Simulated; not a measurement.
Isolated molecules relaxed with PBE0-D4/def2-TZVP; ΔE leaves out vibrations. CBS: MP2 limit from def2 TZ/QZ plus the TZ coupled-cluster correction, frozen cores. DFT in def2-TZVPP. B3LYP here is the variant with VWN-RPA as its local correlation; programs differ in this. One conformer a species, not always the lowest.

Consider the formal exchange of groups at the Si–N bond: `NCN[SiH2]N` + `CBS` → `N[SiH2]CBS` + `NCN`.

CCSD(T)/CBS gives +45.4 kJ/mol.

(1) Another level gave +42.2 kJ/mol. Which?
A. B3LYP/def2-TZVPP
B. PBE/def2-TZVPP
C. SCS-MP2/def2-TZVPP
D. HF/def2-TZVPP

Largest T1 diagnostic among the species: 0.013.

## Answers

(1) B. PBE 42.2, SCS-MP2/def2-TZVPP 48.5, B3LYP 53.1, HF/def2-TZVPP 60.6 kJ/mol.

In def2-TZVPP, CCSD(T) changes the Hartree–Fock value by −15.7 kJ/mol (the triples alone add −2.4 kJ/mol) and MP2 changes it by −15.2 kJ/mol. The D4 term adds −5.9 kJ/mol with B3LYP and −3.2 kJ/mol with PBE0; it sums over pairs of atoms, weighted by their polarisabilities, and B3LYP, whose exchange is more repulsive, gets the larger term.

CCSD(T)/CBS has its own doubt, a few kJ/mol and more with outer-core shells, so smaller differences from it don't rank the levels.

Wall-clock times of runs on species here (8 to 14 atoms): PBE0-D4/def2-TZVPP single point (4 runs), 1.7 to 3 s each on 2 to 4 threads; PBE0-D4/def2-TZVP vibrational analysis (2 runs), 62 to 65 s each on 2 threads. They ran on various AMD EPYC and Arm Neoverse processors (where recorded). Some hosts were shared, so the times are rough. The program was a development build.
